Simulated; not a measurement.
Cost and result for the atomization energy of `CC(C)O[SiH2]Cl` (15 atoms, 14 bonds).

```xyz
15

C    -1.100    1.368    0.501
C    -0.446    0.127   -0.062
C    -1.146   -1.147    0.358
O     0.907    0.089    0.401
Si    2.197   -0.118   -0.562
Cl    2.236   -2.004   -1.391
H    -0.573    2.266    0.175
H    -2.139    1.437    0.172
H    -1.083    1.336    1.593
H    -0.447    0.190   -1.160
H    -2.183   -1.144    0.017
H    -1.139   -1.236    1.447
H    -0.646   -2.021   -0.062
H     3.396    0.038    0.282
H     2.165    0.819   -1.710
```

The species carries charge 0 and has multiplicity 1. All single points use the PBE0-D4/def2-TZVP geometry. It is one conformer, not always the lowest. Program: an electronic-structure code. All runs use 2 threads of an AMD EPYC 7R13 on a shared host and a share of an NVIDIA H100 80 GB. Times are those of one run each, without the atoms' runs, and a repeat can differ threefold. Electronic energies, without spin–orbit coupling; frozen cores. CCSD(T)/CBS adds CCSD(T) − MP2 in def2-TZVPP to the MP2 limit, and its time is that of the two runs behind it. T1 = 0.010. B3LYP takes the VWN-RPA correlation (the form of Gaussian; ORCA's B3LYP/G).

CCSD(T)/CBS is a level of theory with its own doubt, some kJ/mol a heavy atom from the limit and from the frozen cores, so smaller differences don't rank the functionals.

| level | functions | wall time | atomization (kJ/mol) | difference from CCSD(T)/CBS | per bond |
| --- | --- | --- | --- | --- | --- |
| MP2/def2-QZVPP | 638 | 7.5 s | 5713.2 | 18.1 | 1.3 |
| PBE0-D4/def2-TZVPP | 334 | 9.5 s | 5689.4 | -5.7 | -0.4 |
| ωB97X-V/def2-TZVPP | 334 | 11 s | 5704.2 | 9.1 | 0.6 |
| PBE-D4/def2-TZVPP (with forces) | 334 | 11 s | 5755.2 | 60.1 | 4.3 |
| B2PLYP/def2-TZVPP | 334 | 11 s | 5621.8 | -73.3 | -5.2 |
| B3LYP-D4/def2-TZVPP (with forces) | 334 | 13 s | 5675.8 | -19.3 | -1.4 |
| ωB97M-V/def2-TZVPP (with forces) | 334 | 15 s | 5705.7 | 10.6 | 0.8 |
| r2SCAN-D4/def2-TZVPP (with forces) | 334 | 20 s | 5699.7 | 4.6 | 0.3 |
| CCSD(T)/def2-TZVPP | 334 | 20 s | 5557.2 | -137.9 | -9.9 |
| CCSD(T)/CBS(def2) | – | 28 s | 5695.1 | 0.0 | 0.0 |

In def2-TZVPP, CCSD(T) changes the Hartree–Fock value by +1286.2 kJ/mol (the triples alone add +70.7 kJ/mol) and MP2 changes it by +1360.4 kJ/mol; breaking electron pairs costs correlation energy, which Hartree–Fock lacks. From PBE to PBE0 (25 % exact exchange), in def2-TZVPP and without D4, the atomization energy moves by −60.8 kJ/mol: exact exchange takes away binding that semilocal exchange gives to molecules. The D4 term adds +54.6 kJ/mol with B3LYP and +29.2 kJ/mol with PBE0; it sums over pairs of atoms, weighted by their polarisabilities, and B3LYP, whose exchange is more repulsive, gets the larger term.
